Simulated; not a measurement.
Species: CH₄S₃, SMILES `SC(S)S` (charge 0, multiplicity 1), formula CH$_{4}$S$_{3}$.

Problem. How many basis functions does frozen-core CCSD(T)/cc-pVTZ // B3LYP-D3(BJ)/def2-TZVP use, how many core orbitals are frozen, and how many electrons are correlated?

Solution. 188 basis functions and 16 frozen orbitals, which leaves 26 correlated electrons. Core time is of the order of minutes.
